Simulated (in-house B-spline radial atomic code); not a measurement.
Configurations of Db⁺, with energies counted from [Rn] 5f14 (6d3/2)2 7s2. All numbers are computed (Dirac-Hartree-Fock, average of each configuration as written; Fermi nucleus of rms radius 5.95995 fm) with a B-spline radial code for spherical atoms, not measured. Energies include first-order Breit, QED and recoil terms.

Occupations are held fixed; configurations that lie above the ionisation limit could autoionise.

```csv
configuration,E - E(ref) (eV),highest orbital,its <r> (bohr)
[Rn] 5f14 (6d3/2)1 (6d5/2)1 7s2,1.0297,6d5/2,2.324
[Rn] 5f14 (6d5/2)1 7s2 11s1,14.21,11s1/2,27.08
[Rn] (5f5/2)6 (5f7/2)7 (6d3/2)2 7s2 (8p3/2)1,31.285,8p3/2,8.951
[Rn] (5f5/2)6 (5f7/2)7 (6d5/2)2 7s2 (7g7/2)1,37.535,7g7/2,31.7
[Rn] (5f5/2)5 (5f7/2)8 (6d5/2)2 7s2 (11g7/2)1,41.233,11g7/2,85.67
[Xe] 4f14 5d10 5f14 6s2 (6p1/2)2 (6p3/2)3 (6d3/2)1 (6d5/2)1 7s2 8s1,41.241,8s1/2,6.706
[Xe] 4f14 5d10 5f14 6s2 (6p1/2)1 (6p3/2)4 (6d3/2)2 (6f7/2)1 7s2,67.54,6f7/2,8.631
```

(1) Order these further configurations by energy, lowest first.
A. [Rn] (5f5/2)6 (5f7/2)7 (6d3/2)1 (6d5/2)1 7s2 (7p1/2)1
B. [Rn] 5f14 (6d5/2)1 7s2 (10p3/2)1
C. [Xe] 4f14 5d10 5f14 6s2 (6p1/2)2 (6p3/2)3 (6d3/2)1 (6d5/2)1 7s2 (7f7/2)1
D. [Rn] 5f14 (6d3/2)1 (6d5/2)1 7s1 (9f7/2)1
E. [Rn] 5f14 (6d3/2)2 7s1 (11p3/2)1

(2) How far above the reference does [Rn] 5f14 (6d5/2)2 7s2 lie?

(3) How far above the reference does [Xe] 4f14 (5d3/2)4 (5d5/2)5 5f14 6s2 6p6 (6d3/2)2 7s2 11s1 lie?

## Answers

(1) E (13.563 eV), B (13.955 eV), D (14.844 eV), A (25.067 eV), C (45.341 eV).

(2) 1.852 eV; its least bound orbital is 6d5/2 with <r> = 2.305 bohr.

(3) 198.47 eV; its least bound orbital is 11s1/2 with <r> = 26.91 bohr.

Timing: 15 timed runs behind this took 2.2 to 9.9 s of wall time each (median 4.2 s), on one thread (processor not recorded).
